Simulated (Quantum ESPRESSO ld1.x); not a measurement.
The numbers below are computed, except where a source is named.
Species: Po XI. Configuration: [Xe] 4f14 5d6 (the NIST ground configuration). Level of theory: Dirac Kohn-Sham, BLYP, spin-unpolarised, spherical densities, point nucleus; open shells are shared between the two j in proportion to 2j + 1 (ld1.x of Quantum ESPRESSO 7.5).

Normalised radial functions P(r) = r R(r) (large component), r in bohr:

r,5p3/2,5d3/2,6s1/2
0.002201,0.0087,0.0002,0.0912
0.002542,0.0112,0.0003,0.0985
0.002959,0.0147,0.0005,0.1061
0.003418,0.0190,0.0006,0.1130
0.003947,0.0244,0.0009,0.1192
0.004558,0.0312,0.0013,0.1244
0.005264,0.0399,0.0018,0.1280
0.00608,0.0506,0.0025,0.1294
0.007021,0.0639,0.0035,0.1281
0.008174,0.0811,0.0051,0.1228
0.00944,0.1008,0.0073,0.1132
0.0109,0.1243,0.0103,0.0984
0.01259,0.1515,0.0145,0.0777
0.01454,0.1824,0.0203,0.0508
0.01679,0.2163,0.0284,0.0176
0.01939,0.2519,0.0394,-0.0211
0.02258,0.2889,0.0551,-0.0660
0.02607,0.3198,0.0750,-0.1095
0.03011,0.3420,0.1008,-0.1497
0.03478,0.3497,0.1332,-0.1810
0.04016,0.3363,0.1730,-0.1971
0.04638,0.2953,0.2197,-0.1915
0.05357,0.2215,0.2718,-0.1592
0.06236,0.1067,0.3286,-0.0940
0.07202,-0.0321,0.3778,-0.0065
0.08317,-0.1869,0.4136,0.0950
0.09606,-0.3352,0.4245,0.1923
0.1109,-0.4467,0.3984,0.2616
0.1281,-0.4882,0.3247,0.2785
0.148,-0.4322,0.1982,0.2261
0.1722,-0.2564,0.0128,0.0946
0.1989,0.0020,-0.1927,-0.0787
0.2297,0.2990,-0.3944,-0.2536
0.2653,0.5592,-0.5502,-0.3725
0.3064,0.7014,-0.6171,-0.3840
0.3539,0.6642,-0.5637,-0.2645
0.4087,0.4308,-0.3809,-0.0340
0.4758,0.0152,-0.0698,0.2593
0.5495,-0.4488,0.2886,0.4894
0.6346,-0.8720,0.6449,0.5844
0.7328,-1.1602,0.9349,0.4927
0.8464,-1.2608,1.1082,0.2202
0.9774,-1.1764,1.1414,-0.1673
1.129,-0.9588,1.0436,-0.5639
1.314,-0.6695,0.8401,-0.8721
1.518,-0.4137,0.6074,-0.9849
1.753,-0.2204,0.3881,-0.9159
2.024,-0.0998,0.2166,-0.7192
2.338,-0.0377,0.1039,-0.4774
2.7,-0.0115,0.0415,-0.2626
3.118,-0.0027,0.0134,-0.1169
3.63,-0.0004,0.0031,-0.0390
4.192,-0.0001,0.0006,-0.0106
4.841,0.0000,0.0001,-0.0022
5.591,0.0000,0.0000,-0.0003

5p3/2: eigenvalue -250.64 eV, 3 radial nodes at r = 0.0698, 0.199, 0.478 bohr, <r> = 0.910 bohr, 90 % of the charge inside 1.29 bohr. 5d3/2: eigenvalue -181.97 eV, 2 radial nodes at r = 0.174, 0.490 bohr, <r> = 1.04 bohr, 90 % of the charge inside 1.50 bohr. 6s1/2 (empty): eigenvalue -139.83 eV, 5 radial nodes at r = 0.0180, 0.0727, 0.187, 0.416, 0.921 bohr, <r> = 1.59 bohr, 90 % of the charge inside 2.22 bohr.

Cost: the run behind this needed 1.5 s of wall time on one thread (processor not recorded).
